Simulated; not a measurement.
Results of a calculation; reference values are marked as such.
All-electron atom: Sg III in [Rn] 5f14 6d2 7s1 7p1 (not the ground configuration). Code: a radial shooting solver on a logarithmic mesh with Libxc functionals. Model: scalar-relativistic Kohn-Sham, PBE, spin-unpolarised, spherical densities, finite nucleus; Fermi nuclear charge, rms radius 5.97 fm (estimated from 0.836 A^(1/3) + 0.57 fm).

Unscreened Slater integrals over Kohn-Sham orbitals (hartree).

F0(7p,7p): 0.26022
F2(7p,7p): 0.14435
F0(7p,6d): 0.30808
F2(7p,6d): 0.12036
G1(7p,6d): 0.066337
G3(7p,6d): 0.052018
F0(7p,7s): 0.29091
G1(7p,7s): 0.15737
F0(7p,5f): 0.33641
F2(7p,5f): 0.053181
G2(7p,5f): 0.013382
G4(7p,5f): 0.012057
F0(6d,6d): 0.45331
F2(6d,6d): 0.24175
F4(6d,6d): 0.16141
F0(6d,7s): 0.38297
G2(6d,7s): 0.14211
F0(6d,5f): 0.56629
F2(6d,5f): 0.16872
F4(6d,5f): 0.084672
G1(6d,5f): 0.068636
G3(6d,5f): 0.057475
G5(6d,5f): 0.045115
F0(7s,7s): 0.34568
F0(7s,5f): 0.43774
G3(7s,5f): 0.022068
F0(5f,5f): 1.0546
F2(5f,5f): 0.53134
F4(5f,5f): 0.35094
F6(5f,5f): 0.25938

Derived for the open shells (J is the average intra-shell exchange parameter used in DFT+U). 6d: Racah B = F2/49 - 5 F4/441 = 0.003104 hartree, C = 35 F4/441 = 0.01281 hartree, C/B = 4.13, F4/F2 = 0.668, J = (F2 + F4)/14 = 0.02880 hartree. 7p: J = F2/5 = 0.02887 hartree.

The calculation behind this took 0.15 s of wall time on one thread (processor not recorded).
